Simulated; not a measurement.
The berkelium ion Bk+ inside a hard spherical wall (all orbitals vanish at R), configuration held at [Rn] 5f9 7s1 and not refilled when levels cross. All-electron calculation, scalar-relativistic Kohn-Sham, LDA (Slater exchange, VWN5 correlation), spin-polarised, spherical densities, finite nucleus; open shells are filled with parallel spins first (spin-orbit coupling, left out, can overturn this in heavy ions); Fermi nuclear charge, rms radius 5.82 fm (estimated from 0.836 A^(1/3) + 0.57 fm). Program: a radial shooting solver on a logarithmic mesh with Libxc functionals. Eigenvalues in eV for spin up, with the zero of energy where the potential of the charges vanishes at infinity; a dash marks a level that is unbound or too diffuse for the functional's potential to be trusted. A positive occupied level is held by the wall or, in an anion where self-interaction has pushed it up, behind a barrier. The pressure on the wall is -dE/dV.

R (bohr),E (hartree),kinetic (hartree),e(6s),e(6p),e(5f),e(7s),"e(6d, empty)","e(7p, empty)",pressure (GPa)
free,-32032.5269,38508.614,-62.151,-31.318,-11.356,-9.917,-7.272,-5.483,0
12,-32032.5269,38508.614,-62.150,-31.317,-11.356,-9.917,-7.271,-5.471,0.000192
8,-32032.5246,38508.640,-62.054,-31.225,-11.261,-9.800,-7.161,-4.959,0.111
7,-32032.5185,38508.690,-61.891,-31.070,-11.100,-9.549,-6.960,-4.221,0.507
3.5,-32031.6080,38513.426,-55.319,-24.806,-3.939,9.880,3.752,27.963,296
3,-32030.2780,38519.793,-49.607,-18.545,2.666,29.595,13.872,55.061,1110
2.5,-32026.3513,38536.990,-37.162,-3.362,16.722,74.675,36.984,112.22,4960
1.5,-31955.2584,38797.598,116.18,193.60,139.62,530.90,291.32,632.64,246000

Timing: 8 timed runs behind this took 0.31 to 0.39 s of wall time each (median 0.34 s), on one thread (processor not recorded).
